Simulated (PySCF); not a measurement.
# Ionisation energy of No⁸⁴⁺ by level of theory

No⁸⁴⁺ [Ar] (1S) → No⁸⁵⁺ [Ne] 3s2 3p5 (2P), as a difference of total energies. Calculation: PySCF 2.14, in an uncontracted even-tempered set (16 s from 32 bohr⁻², ratio 2.5; 10 p from 42 bohr⁻², ratio 2.5; 4 d from 160 bohr⁻², ratio 2.7; 4 f from 250 bohr⁻², ratio 2.7); no relativity, point nucleus. Correlated levels: outer shells: 1s2 frozen; virtual orbitals above 40 to 60 times the deepest correlated orbital energy dropped. The calculations carry no spin-orbit coupling.

```
            method  ionisation energy (eV)
               UHF                 12016.9
               LDA                 12017.3
               PBE                 12018.5
              PBE0                 12018.7
            r2SCAN                 12019.6
           r2SCAN0                 12019.4
MP2 (outer shells)                 12017.8
```

Question: Estimate what B2PLYP gives.

Answer: 12018.5 eV, closest to PBE among the rows shown.

Question: Estimate what SCS-MP2 (outer shells) gives.

Answer: 12017.6 eV, closest to MP2 (outer shells) among the rows shown.

A first-order spin-orbit estimate (lowest level to lowest level, LS coupling) adds -259.2 eV.

All relativistic terms are absent from these numbers, so their closeness to the reference says little about the methods.

For comparison: 12420 ± 200 eV (theoretical estimate listed by NIST; NIST Atomic Spectra Database, ionization energies).
